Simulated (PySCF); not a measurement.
Bonds: Ga1-N4 1.825 Å, N4-C5 1.439 Å, N4-C6 1.439 Å. Ga1 carries H2, H3; C5 carries H7, H8, H9; C6 carries H10, H11, H12.

Geometry: PBE0-D3(BJ)/def2-SVP; GIAO absolute shieldings from PySCF 2.14, gas phase, non-relativistic, averaged over equivalent atoms.

At B3LYP/pcSseg-1 (pcSseg-2 on Ga) (154 basis functions, 15 s wall time on 1 thread of an Arm Neoverse V1, shared host):
```csv
atoms,σ (ppm)
Ga1,1293.1
H2/H3,26.18
H7/H8/H9/H10/H11/H12,28.31
N4,128.3
C5/C6,133.0
```

Predict the values at PBE/pcSseg-1 (pcSseg-2 on Ga) on the same geometry.

## Answers


```
               atoms  σ at PBE/pcSseg-1 (pcSseg-2 on Ga)  change
                 Ga1                              1257.9   -35.2
               H2/H3                               25.77   -0.41
H7/H8/H9/H10/H11/H12                               28.02   -0.29
                  N4                               120.1    -8.2
               C5/C6                               132.8    -0.2
```

The largest change is at Ga1 (Ga bonded to N, 2 H). Cost: 154 basis functions, 21 s wall time on 1 thread of an Arm Neoverse V1, shared host.

Relativistic effects, spin–orbit coupling among them, are left out; they matter for Ga and for the light atoms bonded to it.
